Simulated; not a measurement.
One change: `ClB(Br)Br` becomes `CB(Cl)Br`.

PBE0-D4/def2-TZVP geometries, multiplicity 1.

Scalar relativity is left out up to krypton.

```json
{"property": "LUMO energy (B3LYP/def2-TZVPP) / eV", "`ClB(Br)Br`": "-2.11"}
{"property": "HOMO energy (ωB97M-V/def2-TZVPP) / eV", "`ClB(Br)Br`": "-10.65"}
{"property": "HOMO energy (PBE/def2-TZVPP) / eV", "`ClB(Br)Br`": "-7.13"}
{"property": "size of the dipole moment (PBE/def2-TZVPP) / D", "`ClB(Br)Br`": "0.02"}
{"property": "HOMO energy (B3LYP/def2-TZVPP) / eV", "`ClB(Br)Br`": "-8.16"}
{"property": "size of the dipole moment (ωB97M-V/def2-TZVPP) / D", "`ClB(Br)Br`": "0.08"}
```

Task: Give the same properties after the change, and the shifts. (Estimate.)

Result: The calculation gave: 
```
                                          property  `CB(Cl)Br`  shift
               LUMO energy (B3LYP/def2-TZVPP) / eV       -1.56   0.55
             HOMO energy (ωB97M-V/def2-TZVPP) / eV      -10.61   0.04
                 HOMO energy (PBE/def2-TZVPP) / eV       -7.07   0.06
    size of the dipole moment (PBE/def2-TZVPP) / D        1.35   1.33
               HOMO energy (B3LYP/def2-TZVPP) / eV       -8.11   0.05
size of the dipole moment (ωB97M-V/def2-TZVPP) / D        1.44   1.36
```

With PBE0 the HOMO rises by 0.07 eV and the LUMO rises by 0.58 eV, so the gap widens by about 0.51 eV. PBE moves the HOMO by 0.06 eV and ωB97M-V by 0.04 eV. Dipoles are sizes alone; their direction can turn.

B3LYP here is the variant with VWN-RPA as its local correlation; programs differ in this.

Spin–orbit coupling is left out; it splits and shifts lone-pair levels of the heavy atoms by tenths of an eV.

Positive LUMOs are unbound, so they and the gaps depend on the basis.

Wall times of runs on species here (4 to 7 atoms): PBE0-D4/def2-TZVPP single point (2 runs), 1.9 to 4.9 s each; B97M-V/def2-TZVPP single point (2 runs), 4.3 to 13 s each; wB97M-V/def2-TZVPP single point (2 runs), 7.5 to 16 s each; PBE0-D4/def2-TZVP relaxation (2 runs), 12 to 39 s each; PBE0-D4/def2-TZVP vibrational analysis (2 runs), 16 s to 3.1 min each. They ran on 2 to 4 threads of Arm Neoverse V2 (where recorded). Some hosts were shared, and the program was a development build.
